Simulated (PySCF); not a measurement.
Input of a driver script around PySCF for `C#C[C@@H]1C[C@@H]2C[C@@H]21`, coordinates in Å (PBE0-D3(BJ)/def2-SVP geometry):
```
{"job": {"kind": "xas", "xc": "BHandHLYP", "basis": {"default": "aug-pcX-1", "H": "pcseg-1"}}, "charge": 0, "multiplicity": 1}
C      2.533175    -0.969408     0.600585
C      1.373640    -0.729543     0.859668
C     -0.023929    -0.439816     1.137671
C     -1.110747    -0.984306     0.151234
C     -1.593413     0.441829    -0.076351
C     -0.474472     1.287438    -0.594599
C     -0.531087     0.983029     0.865740
H      3.562547    -1.183679     0.382448
H     -0.262638    -0.748769     2.166982
H     -1.839361    -1.621909     0.669621
H     -0.733734    -1.517217    -0.735178
H     -2.639001     0.745649    -0.165395
H     -0.745590     2.311530    -0.863085
H      0.313530     0.847156    -1.216805
H     -0.606669     1.763549     1.626322
```

What does the run print?

```
coarse grid: 12568 points
cycle   1  E = -271.1266516085  dE =  1.376e+00  |g| = 3.428e-01  |ddm| = 5.606e+00
cycle   2  E = -271.1526130252  dE = -2.596e-02  |g| = 1.942e-01  |ddm| = 1.093e+00
cycle   3  E = -271.1611974160  dE = -8.584e-03  |g| = 6.059e-02  |ddm| = 3.599e-01
cycle   4  E = -271.1618805897  dE = -6.832e-04  |g| = 3.074e-02  |ddm| = 1.477e-01
cycle   5  E = -271.1621045238  dE = -2.239e-04  |g| = 6.923e-03  |ddm| = 4.933e-02
cycle   6  E = -271.1621149406  dE = -1.042e-05  |g| = 1.708e-03  |ddm| = 1.270e-02
cycle   7  E = -271.1621156607  dE = -7.201e-07  |g| = 2.325e-04  |ddm| = 2.989e-03
final grid: 121432 points
cycle   8  E = -271.2153541993  dE = -8.505e-05  |g| = 3.121e-03  |ddm| = 9.619e-02
cycle   9  E = -271.2153544675  dE = -2.682e-07  |g| = 2.597e-03  |ddm| = 1.168e-02
cycle  10  E = -271.2153560408  dE = -1.573e-06  |g| = 5.231e-04  |ddm| = 4.926e-03
cycle  11  E = -271.2153560760  dE = -3.512e-08  |g| = 3.708e-04  |ddm| = 1.143e-03
cycle  12  E = -271.2153561084  dE = -3.242e-08  |g| = 4.455e-05  |ddm| = 4.853e-04
cycle  13  E = -271.2153561089  dE = -4.832e-10  |g| = 9.997e-06  |ddm| = 8.953e-05
converged SCF energy = -271.2153561089

C K edge
   eV          f      from atoms
  283.569   0.07193   C0
  283.658   0.04859   C1
  283.674   0.09286   C1 C0
  283.710   0.01440   C0 C1
  285.630   0.00863   C0
  285.793   0.01244   C5
  285.809   0.01276   C3
  285.906   0.01307   C4
  285.991   0.01434   C6
  286.150   0.02657   C3
  286.214   0.03592   C4
  286.277   0.01730   C2
  286.293   0.00174   C1
  286.302   0.03084   C6
  286.345   0.02648   C3
  286.350   0.01313   C5
  286.396   0.00439   C0
  286.538   0.01520   C2
  286.704   0.02386   C6
  286.740   0.00324   C5
  286.798   0.03201   C5
  286.863   0.00534   C0
  286.883   0.00764   C3
  286.915   0.01512   C5
  286.936   0.00379   C0
  286.991   0.00311   C4
  287.027   0.00035   C1
  287.052   0.01986   C4
  287.083   0.00188   C6
  287.092   0.00320   C1
```

Method used: core-valence-separated Tamm–Dancoff BHandHLYP/aug-pcX-1 (pcseg-1 on H) in PySCF, non-relativistic, gas phase, PBE0-D3(BJ)/def2-SVP geometry. Atoms in this output count from 0. Absolute energies from this functional tend to lie a few eV below measured edges; no shift was applied. The SCF starts on a coarse grid and ends on the final one.

Carbon edge (atoms now counted from 1; roots within 0.03 eV on like atoms summed, the top roots left aside). The first line with a tenth or more of the strongest one's intensity is at 283.57 eV (f = 0.072), with the hole on C1 (terminal alkyne carbon), polarised across the triple bond: a 1s→π* resonance. The strongest listed is at 283.67 eV (f = 0.141, sum of 2; C2, 1s→π*).

Kohn–Sham HOMO -8.59 eV, LUMO 0.55 eV, dipole moment 0.98 D.

Timing: the PySCF run behind this (15 atoms in its input) took 65 s of wall time on one thread (processor not recorded).
